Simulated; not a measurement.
Reactions of CH$_{7}$NSeSi (`NC([SiH3])[SeH]`).

Computed with an electronic-structure code on PBE0-D4/def2-TZVP structures; ΔE is electronic, products minus reactants. CCSD(T)/CBS adds triple-zeta CCSD(T) − MP2 to the extrapolated MP2 energy (def2 sets, frozen cores). This one scheme is used for every species. Functionals use def2-TZVPP. B3LYP here is the variant with VWN-RPA as its local correlation; programs differ in this. For Se outer-core shells are correlated without core-valence functions, which leaves a few kJ/mol of doubt a bond. Scalar relativity is left out up to krypton. One conformer a species, not always the lowest.

```csv
reaction,CCSD(T)/CBS(def2) (kcal/mol)
`NC([SiH3])[SeH]` + H₂ → H₂Se + `NC[SiH3]`,?
`NC([SiH3])[SeH]` + `[BH2][AlH][OH]` → `[OH][AlH][BH][SeH]` + `NC[SiH3]`,-37.5
`NC([SiH3])[SeH]` + `CC(O)O` → `OC(O)C[SiH3]` + `NC[SeH]`,-1.0
`NC([SiH3])[SeH]` + `NC(O)(F)F` → `NC(F)(F)O[SiH3]` + `NC[SeH]`,-22.9
```

**Question.** Fill in the missing values. (An estimate is asked.)

**Answer.** The program gave: `NC([SiH3])[SeH]` + H₂ → H₂Se + `NC[SiH3]`: -14.4 kcal/mol.

Largest T1 diagnostic: 0.014, for `[OH][AlH][BH][SeH]`.

Wall times of runs on species here (2 to 13 atoms): PBE0-D4/def2-TZVPP single point (11 runs), 0.05 to 5.5 s each; PBE0-D4/def2-TZVP vibrational analysis (9 runs), 0.15 s to 3.5 min each. They ran on 2 to 4 threads of various AMD EPYC and Arm Neoverse processors (where recorded). Some hosts were shared, and the program was a development build.
